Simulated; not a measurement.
`C[SiH2][NH][ZnH]` + `[NH2][GeH3]` → `C[SiH2][NH][GeH3]` + `[NH2][ZnH]` at 700 K and 1 bar (ligand exchange at the Si–N bond).

Isolated molecules relaxed with PBE0-D4/def2-TZVP; ΔE leaves out vibrations. CCSD(T)/CBS is the MP2 limit (def2-TZVPP, def2-QZVPP) plus CCSD(T) − MP2 in def2-TZVPP, frozen cores. For Ge outer-core shells are correlated without core-valence functions, which leaves a few kJ/mol of doubt a bond. Scalar relativity is left out up to krypton. Each species was taken in one conformer, which may not be the lowest.

```csv
species,CCSD(T)/CBS energy (Eh),H − E (kJ/mol),S (J/(mol·K))
`C[SiH2][NH][ZnH]`,-2164.46335,280.8,481.3
`[NH2][GeH3]`,-2133.81884,177.8,349.1
`C[SiH2][NH][GeH3]`,-2463.39859,337.4,522.6
`[NH2][ZnH]`,-1834.88092,121.1,319.1
```

H − E and S are ideal-gas, rigid-rotor, harmonic terms from PBE0-D4/def2-TZVP, for one conformer and one mirror image of each species. 1 Eh = 2625.50 kJ/mol, R = 8.31446 J/(mol·K).

By hand: ΔE, ΔH, ΔS and ΔG.

ΔE = (-2463.39859) + (-1834.88092) − (-2164.46335) − (-2133.81884) = 0.00268 Eh = 7.0 kJ/mol. Δ(H − E) = 337.4 + 121.1 − 280.8 − 177.8 = -0.1, so ΔH = 6.9 kJ/mol. ΔS = 522.6 + 319.1 − 481.3 − 349.1 = 11.3 J/(mol·K). ΔG = 6.9 − 700 × (11.3)/1000 = -1.0 kJ/mol.

By hand: the equilibrium constant, and the temperature at which ΔG would vanish if ΔH and ΔS stayed fixed.

log₁₀ K = −ΔG/(RT ln 10) = 0.1. ΔG = 0 at ΔH/ΔS = 611 K, though so small a ΔH makes that figure unsure.

TΔS isn't small against ΔH here. The sign of ΔG lies within the doubt. A doubt of 5 kJ/mol in ΔE shifts log₁₀ K by 0.4 here. Other conformers and mirror images would add mixing entropy, several J/(mol·K) or more a flexible species. Modes under 60 cm⁻¹, often nearly free rotors, make the harmonic entropy too high. These are equilibria of isolated gas molecules and say nothing of rates. Largest T1 diagnostic: 0.016 (customary marks: 0.02 for closed shells, 0.045 for open ones).

Wall times of runs on species here (5 to 13 atoms): PBE0-D4/def2-TZVPP single point (4 runs), 1.3 to 3.7 s each; MP2/def2-QZVPP single point (2 runs), 9 to 28 s each; PBE0-D4/def2-TZVP relaxation (4 runs), 9 to 52 s each; PBE0-D4/def2-TZVP vibrational analysis (4 runs), 24 s to 2.9 min each; CCSD(T)/def2-TZVPP single point (2 runs), 19 s to 4.4 min each. They ran on 2 to 4 threads of Arm Neoverse V2 or Intel Xeon Platinum 8488C (where recorded). Some hosts were shared with other jobs. The program was a development build.
